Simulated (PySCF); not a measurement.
The PySCF input:
```python
from pyscf import gto, scf, dft

mol = gto.M(
    atom='''
Ge   -0.00000000   -0.00000000   -1.52512381
I     0.00000000    0.00000000    0.92082947
''',
    basis='def2-svp',
    ecp={'I': 'def2-svp'},
    charge=1,
    verbose=4,
    symmetry=True,
)

mf = dft.RKS(mol)
mf.xc = 'm062x'
mf.kernel()
mf.analyze()
```

Q: What does this run give for the HOMO energy, total energy, HOMO-LUMO gap, nuclear repulsion energy, number of basis functions?

A: 
```json
{
  "HOMO energy": "-15.16 eV",
  "total_energy": "-2374.103386 Ha",
  "HOMO-LUMO gap": "6.91 eV",
  "nuclear_repulsion_energy": "173.0784 Eh",
  "number_of_basis_functions": "58"
}
```
